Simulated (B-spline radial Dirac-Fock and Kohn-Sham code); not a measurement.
# Magnetic form factor of the 3d shell of Md⁷⁵⁺

System: Md⁷⁵⁺, configuration [Ar] 3d8.

Input file task.json (cfg lists n, l and occupation; rrms is the nuclear radius in fm):

```json
{"items": [{
  "Z": 101,
  "q": 75,
  "cfg": [[1, 0, 2], [2, 0, 2], [2, 1, 6], [3, 0, 2], [3, 1, 6], [3, 2, 8]],
  "A": 258,
  "rrms": 5.8921,
  "do": ["scatter"],
  "s": [0.0, 0.05, 0.1, 0.15, 0.2, 0.25, 0.3, 0.35, 0.4, 0.45, 0.5, 0.6, 0.7, 0.8, 0.9, 1.0, 1.1, 1.2, 1.4, 1.6, 1.8, 2.0, 2.5, 3.0, 3.5, 4.0, 5.0, 6.0],
  "pz": [0, 0.1, 0.2, 0.3, 0.4, 0.5, 0.6, 0.8, 1.0, 1.2, 1.4, 1.6, 1.8, 2.0, 2.5, 3.0, 4.0, 5.0, 7.0, 10.0, 15.0, 20.0, 30.0, 40.0, 60.0, 100.0],
  "hv_scatter": [1000, 2000, 8047.8, 10000, 17479.3, 30000, 50000, 100000]
}]}
```

Launch: `python xray_run.py task.json out`

The computed values come from an atomic code on a B-spline grid: relativistic Hartree-Fock (Dirac-Fock) wave functions, averaged over the configuration. ⟨j_K⟩ is the integral of the 3d radial density with the spherical Bessel function j_K(4πsr), s = sin θ/λ.

| s (Å⁻¹) | ⟨j0⟩ | ⟨j2⟩ | ⟨j4⟩ |
| --- | --- | --- | --- |
| 0 | 1.0000 | 0.0000 | 0.0000 |
| 0.05 | 0.9997 | 0.0001 | 0.0000 |
| 0.1 | 0.9988 | 0.0005 | 0.0000 |
| 0.15 | 0.9973 | 0.0011 | 0.0000 |
| 0.2 | 0.9953 | 0.0019 | 0.0000 |
| 0.25 | 0.9926 | 0.0029 | 0.0000 |
| 0.3 | 0.9894 | 0.0042 | 0.0000 |
| 0.35 | 0.9856 | 0.0057 | 0.0000 |
| 0.4 | 0.9813 | 0.0075 | 0.0000 |
| 0.45 | 0.9764 | 0.0094 | 0.0000 |
| 0.5 | 0.9709 | 0.0116 | 0.0001 |
| 0.6 | 0.9584 | 0.0165 | 0.0001 |
| 0.7 | 0.9438 | 0.0222 | 0.0002 |
| 0.8 | 0.9272 | 0.0286 | 0.0003 |
| 0.9 | 0.9088 | 0.0357 | 0.0005 |
| 1 | 0.8887 | 0.0434 | 0.0008 |
| 1.1 | 0.8669 | 0.0516 | 0.0012 |
| 1.2 | 0.8437 | 0.0602 | 0.0017 |
| 1.4 | 0.7935 | 0.0785 | 0.0029 |
| 1.6 | 0.7392 | 0.0976 | 0.0048 |

Radial moments of the shell: ⟨r²⟩ = 0.01602, ⟨r⁴⟩ = 0.0004325, ⟨r⁶⟩ = 1.765e-05 in powers of bohr.
